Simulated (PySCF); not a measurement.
Several species in one continuum solvent.

Computed with PySCF at CAM-B3LYP/def2-SVPD, non-relativistic, each on one gas-phase PBE0-D3(BJ)/def2-SVP geometry that isn't relaxed in the solvent. The solvent is an IEF-PCM continuum (van der Waals radii × 1.2). The model holds no explicit solvent molecules, cavitation or dispersion.

Problem. Order them by E(solvent) − E(gas) in chloroform (ε = 4.711), most negative first (kcal/mol).
A. fluorine oxoborane, `O=BF`
B. `[O:1]=[CH:2][c:3]1[cH:4][cH:5][cH:6][cH:7][c:8]1[SH:9]` with O1–C2–C3–C4 180°, C7–C8–S9–H 180°
C. `O=CC#CC[SiH3]`

Solution. C (-4.5), B (-4.0), A (-2.9).

```
       SMILES  charge  ΔE (kcal/mol)  polarisation term (kcal/mol)  HOMO shift (eV)  dipole gas (D)  dipole solvent (D)  atoms  lowest singlet, gas (eV)  lowest singlet, solvent (eV)
O=CC#CC[SiH3]       0           -4.5                          -5.2            +0.07            4.19                5.17     12                      3.96                          4.10
 O=Cc1ccccc1S       0           -4.0                          -4.6            +0.02            3.47                4.48     15                      3.93                          3.93
         O=BF       0           -2.9                          -3.2            -0.10            2.18                2.51      3                      8.09                          8.32
```

The polarisation term is half the interaction of the solute with the induced surface charges. Singlets are vertical TDDFT energies (frozen core, non-equilibrium response), the lowest in each medium.

Cost: 6 timed runs behind this (TDDFT CAM-B3LYP/def2-SVPD; inputs of 3 to 15 atoms) needed 3.7 s to 2.2 min of wall time each (median 35 s), on one thread of Arm Neoverse N1 (where recorded). Some hosts were shared, so the times are rough.
